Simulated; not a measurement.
A single point on `C=C[CH2][GeH]([F])[F]`.

```yaml
crystal:
  periodic: [false, false, false]
  atoms:
    - {symbol: C, position_ang: [-1.344267, -1.590042, 0.256697]}
    - {symbol: C, position_ang: [-0.568242, -0.841218, -0.516297]}
    - {symbol: C, position_ang: [0.765422, -0.308795, -0.121106]}
    - {symbol: Ge, position_ang: [0.661880, 1.597847, 0.232365]}
    - {symbol: F, position_ang: [2.258041, 2.205976, 0.515070]}
    - {symbol: F, position_ang: [0.157096, 2.383005, -1.225724]}
    - {symbol: H, position_ang: [-2.314883, -1.930746, -0.082345]}
    - {symbol: H, position_ang: [-1.033231, -1.896143, 1.250874]}
    - {symbol: H, position_ang: [-0.920189, -0.557893, -1.505364]}
    - {symbol: H, position_ang: [1.508307, -0.429076, -0.914372]}
    - {symbol: H, position_ang: [1.145725, -0.792454, 0.782051]}
    - {symbol: H, position_ang: [-0.238660, 2.104439, 1.362152]}
basis:
  gaussian: {orbitals: def2-QZVPP}
correlation: {method: mp2}
```

```sh
$ dft run in.yaml --threads 3 --pin off --events-out ev --progress --plain --backend cuda
```

It prints (some lines left out):

```
Functional definition: HF
3409 factors; integrals over basis functions are off by at most 7.8e-4 eV
mean field evaluation 1: about -65073.3900 eV, gradient 5.0e1 eV
mean field evaluation 2: about -65073.5340 eV, gradient 5.0e1 eV
mean field evaluation 4: about -65078.7737 eV, gradient 5.1e0 eV
mean field evaluation 8: about -65078.8481 eV, gradient 4.1e-1 eV
mean field -65078.84856006 eV, -2391.6035725544 hartree, gradient 1.1e-6 eV, S^2 0.000000; 0 other end points of the search recorded, 0 dependent functions left out
14 core orbitals not correlated: weight in the atoms' cores, before any rotation towards them, 1.000 or more for the frozen orbitals, at most 0.000 for the correlated occupied ones
reference -65078.84856006 eV, -2391.6035725544 hartree; 23, 23 occupied and 517, 517 virtual orbitals, 3409 factors
second order -43.27870603 eV of doubles, -0.00000000 eV of singles
Total energy: -65122.12726609 eV, -2393.1940356655 hartree
```

Run time 5.5 s (3 threads of an AMD EPYC 7R13 on a shared host and a share of an NVIDIA H100 80 GB); peak host memory 1.2 GiB.
